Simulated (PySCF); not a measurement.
Match the calculated data to a structure.

All candidates are C4H6FNO.

* Rotational structure: rotational constants A, B, C: 5.464, 1.563, 1.338 GHz [GFN2-xTB]
* Triplet: lowest triplet excitation (Tamm–Dancoff): 4.43 eV [TDA PBE0/def2-SVPD]
* 13C NMR: chemical shifts (computed TMS as zero) by class: 175.6 (1 C), 160.1 (1 C), 99.1 (1 C), 41.0 (1 C) ppm [GIAO PBE0/pcSseg-1]
* Dipole: 2.29 D [PBE0/def2-SVPD]
* Polarisability: 61.2 au [PBE0/def2-SVPD]
* 1H NMR: chemical shifts (computed TMS as zero) by class: 8.21 (1 H), 5.13 (1 H), 4.94 (1 H), 4.83 (1 H), 4.24 (2 H) ppm [GIAO PBE0/pcSseg-1]
* UV, first state: lowest singlet excitation: 5.79 eV (214 nm, f = 0.000) [TDDFT PBE0/def2-SVPD]
* UV, strongest line: among the 6 lowest singlet transitions: S5 at 7.09 eV (175 nm, f = 0.069) [TDDFT PBE0/def2-SVPD]

Gas-phase values; electronic properties from PySCF, density fitting. Levels stand in brackets. The structure is a single GFN2-xTB conformer in the gas phase; no vibrational or solvent corrections. NMR classes are plain means over equivalent atoms (diastereotopic ones count apart unless rotation or inversion swaps them), as if these changed places fast.

Question: Which candidate is it?
A. `CO[C@@H](F)CC#N`
B. `CC(=O)N/C=C/F`
C. `C=C(F)CNC=O`
D. `CO[C@@](C)(F)C#N`

Answer: C. It is `C=C(F)CNC=O`. Numbering: `[CH2:1]=[C:2]([F:3])[CH2:4][NH:5][CH:6]=[O:7]`. Its formula, C4H6FNO, gives 2 degrees of unsaturation: 0 rings and 2 π bonds in the structure found. 4 carbons fall into 4 classes; from least to most shielded: vinylic C–F carbon [C2] (175.6 ppm), amide carbonyl carbon [C6] (160.1 ppm), terminal =CH2 carbon [C1] (99.1 ppm), sp3 carbon bound to nitrogen [C4] (41.0 ppm). Hydrogen classes from least to most shielded: 1 H on an amide carbonyl carbon, C6 (8.21 ppm), 1 H on an amide nitrogen, N5 (5.13 ppm), 1 H on a terminal =CH2 carbon, C1 (4.94 ppm), 1 H on a terminal =CH2 carbon, C1 (4.83 ppm), 2 H on an sp3 carbon bound to nitrogen, C4 (4.24 ppm, a mean of values up to 1.9 ppm apart in this geometry). The optimised geometry has point group C1 and is an asymmetric top.

The others, at the same levels:
- `CC(=O)N/C=C/F` fails: its computed 13C shifts are 166.0 (1 C), 146.8 (1 C), 119.9 (1 C), 24.2 (1 C) ppm, 1H shifts are 7.61 (1 H), 7.09 (1 H), 5.55 (1 H), 1.97 (3 H) ppm and rotational constant A is 8.953 GHz (against 5.464 GHz).
- `CO[C@@](C)(F)C#N` fails: its computed 13C shifts are 118.5 (1 C), 109.1 (1 C), 55.5 (1 C), 30.7 (1 C) ppm, 1H shifts are 3.90 (3 H), 1.86 (3 H) ppm and lowest singlet excitation is 7.68 eV (162 nm, f = 0.001) (against 5.79 eV).
- `CO[C@@H](F)CC#N` fails: its computed 13C shifts are 120.0 (1 C), 115.9 (1 C), 59.4 (1 C), 26.2 (1 C) ppm, 1H shifts are 5.57 (1 H), 3.84 (3 H), 2.76 (1 H), 2.61 (1 H) ppm and lowest singlet excitation is 7.88 eV (157 nm, f = 0.000) (against 5.79 eV).

Each candidate is one conformer, not necessarily the lowest. The conformers computed, where there is a choice (atom-mapped SMILES and torsion angles):
- `[CH2:1]=[C:2]([F:3])[CH2:4][NH:5][CH:6]=[O:7]`: C1–C2–C4–N5 -106°, C2–C4–N5–C6 108°, C4–N5–C6–O7 4°
- `[CH3:1][C:2](=[O:3])[NH:4]/[CH:5]=[CH:6]/[F:7]`: C1–C2–N4–C5 180°, C2–N4–C5–C6 180°
- `[CH3:1][O:2][C@@:3]([CH3:4])([F:5])[C:6]#[N:7]`: C1–O2–C3–C4 179°
- `[CH3:1][O:2][C@@H:3]([F:4])[CH2:5][C:6]#[N:7]`: C1–O2–C3–F4 70°, O2–C3–C5–C6 76°

Run times: 8 timed runs behind this (inputs of 13 atoms) took 12 to 27 s of wall time each (median 18 s), on one thread of Arm Neoverse V2 or Intel Xeon 6975P-C (where recorded). Of these: PBE0/pcSseg-1 NMR shielding (4 runs), 12 to 18 s each; TDDFT PBE0/def2-SVPD (3 runs), 18 to 27 s each. This isn't a like-for-like benchmark. Some hosts were shared, so the times are rough.
